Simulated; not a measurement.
One start relaxed at several levels (unnamed code in def2-TZVP; correlated levels with the program's default frozen cores; the program runs unrestricted): iminoborane, multiplicity 3.

```xyz
4

B      0.5847     0.0416    -0.0076
N     -0.6509    -0.0428     0.0032
H      1.7265     0.0210     0.0517
H     -1.6603    -0.0198    -0.0474
```
Charge 0, spin multiplicity 3.

MP2 started from a stationary point reached with r2SCANh/def2-TZVP; CCSD(T) started from a stationary point reached with r2SCANh/def2-TZVP. The start has about Cs symmetry, which a relaxation tends to keep; saddle points are then followed down their imaginary modes, and whether a run stops on one can hang on numerical noise. Bonds are judged by distance (1.2 times the sum of covalent radii, 1.32 for bridging hydrogen, 1.5 where pieces are held stiffly; atoms across a flat four-ring of two O, N, S or halogen bridges, and doubly bridged s-block atoms, are not joined).

The multiplicity alone is fixed; the levels may sit in different spatial states.

```
level             first stationary point  lowering from it (kcal/mol)  final structure  point group  B–N bonds (Å)  B–H bonds (Å)  N–H bonds (Å)  lowest mode (cm⁻¹)  rough cost (core-s, shared machine)
---------  -----------------------------  ---------------------------  ---------------  -----------  -------------  -------------  -------------  ------------------  -----------------------------------
r2SCANh                          minimum                          0.0       same bonds           Cs          1.377          1.215          1.011                 177                                   70
CAM-B3LYP  first-order saddle, 137i cm⁻¹                          0.0       same bonds           Cs          1.380          1.208          1.012                 189                                  100
MP2        first-order saddle, 113i cm⁻¹                          0.0       same bonds           Cs          1.391          1.203          1.011                 157       100 (from a pre-relaxed start)
CCSD(T)                          minimum                          0.0       same bonds           Cs          1.387          1.214          1.014                 168       800 (from a pre-relaxed start)
```

CAM-B3LYP, MP2: The imaginary mode twists the cis-bent molecule out of its plane. The surface is nearly flat along this twist, and the Cs label of these two ends is approximate: it does not establish a planar minimum.
r2SCANh: At this level the state lies 87.3 kcal/mol above the end found at multiplicity 1.
r2SCANh: At the end point <S²> = 2.01.
CAM-B3LYP: At this level the state lies 95.3 kcal/mol above the end found at multiplicity 1.
CAM-B3LYP: At the end point <S²> = 2.00.
MP2: At this level the state lies 104.0 kcal/mol above the end found at multiplicity 1.
MP2, CCSD(T): At the end point <S²> of the reference = 2.01.
CCSD(T): At this level the state lies 96.9 kcal/mol above the end found at multiplicity 1.
